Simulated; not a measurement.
V, 23 electrons, occupied as [Ne] 3s2 3p5.5 3d3 4s2 5s0.5 (fractional occupations, a model configuration). Calculated with a radial shooting solver on a logarithmic mesh with Libxc functionals: non-relativistic Kohn-Sham, exchange-only B88, spin-polarised, spherical densities, point nucleus; open shells are filled with parallel spins first.

X-ray form factor f0, the Fourier transform of the density (f0(0) = 23):

| sin(theta)/lambda (1/angstrom) | f0 (electrons) |
|---|---|
| 0.05 | 21.852 |
| 0.1 | 20.242 |
| 0.15 | 18.464 |
| 0.2 | 16.793 |
| 0.25 | 15.282 |
| 0.3 | 13.900 |
| 0.4 | 11.507 |
| 0.5 | 9.677 |
| 0.6 | 8.389 |
| 0.8 | 6.874 |
| 1 | 5.929 |
| 1.25 | 4.882 |
| 1.5 | 3.907 |
| 2 | 2.474 |

Run time: the run behind this took 0.15 s of wall time on one thread (processor not recorded).
